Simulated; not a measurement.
The lithium ion Li2+, configuration 1s0.75 2p0.25 (fractional occupations, a model configuration).

Calculated with a radial shooting solver on a logarithmic mesh with Libxc functionals: scalar-relativistic Kohn-Sham, BLYP, spin-polarised, spherical densities, finite nucleus; open shells are filled with parallel spins first; Fermi nuclear charge, rms radius 2.444 fm.

Energy parts (Ry):
| part | energy |
|---|---|
| total | -7.38135 |
| kinetic | 7.38311 |
| electron-nucleus | -14.68706 |
| Hartree | 1.34024 |
| exchange-correlation | -1.41764 |

Orbitals (lengths in bohr, moments of r in powers of bohr; r(max) is where P^2 peaks):
\begin{tabular}{lrrrrrr}
orbital & occ. & eigenvalue (Ry) & r(max) & <r^2> & <r> & <1/r> \\ \hline
1s up & 0.75 & -8.04897 & 0.3269 & 0.3290 & 0.4954 & 3.042 \\
2p up & 0.25 & -1.49490 & 1.506 & 4.374 & 1.902 & 0.6651 \\
\end{tabular}

The highest occupied level is 2p up at -20.339 eV. The spin density at the nucleus is 6.803 e/bohr^3 (1s 6.803). Spin moment in Bohr magnetons: 1.

Timing: the run behind this took 0.04 s of wall time on one thread (processor not recorded).
